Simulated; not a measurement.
Correlation energies from several functionals, in hartree. Species: P [Ne] 3s2 3p3; Lu2+ [Xe] 4f14 6s1; Rg [Rn] 5f14 6d10 7s1. All-electron calculation, non-relativistic Kohn-Sham, exchange-only LDA, spin-polarised, spherical densities, point nucleus. Program: a radial shooting solver on a logarithmic mesh with Libxc functionals. Every spin shell is full or empty, so the densities are truly spherical. Functionals are evaluated on that one density, not self-consistently.

PW92: P -1.1107; Lu2+ -7.1370; Rg -12.082
Wigner: P -0.68778; Lu2+ -3.7148; Rg -6.0189
Chachiyo: P -1.0882; Lu2+ -7.0566; Rg -11.963
PBE: P -0.52247; Lu2+ -4.1374; Rg -7.3444
PBEsol: P -0.61401; Lu2+ -4.6448; Rg -8.1585
P86: P -0.59350; Lu2+ -4.6582; Rg -8.2068
TPSS: P -0.52743; Lu2+ -4.1353; Rg -7.3376
revTPSS: P -0.54245; Lu2+ -4.1712; Rg -7.3881
SCAN: P -0.52276; Lu2+ -4.2007; Rg -7.4009
Tao-Mo: P -0.47603; Lu2+ -4.0401; Rg -7.2164

Timing: 3 timed runs behind this took 0.1 to 0.29 s of wall time each, on one thread (processor not recorded).
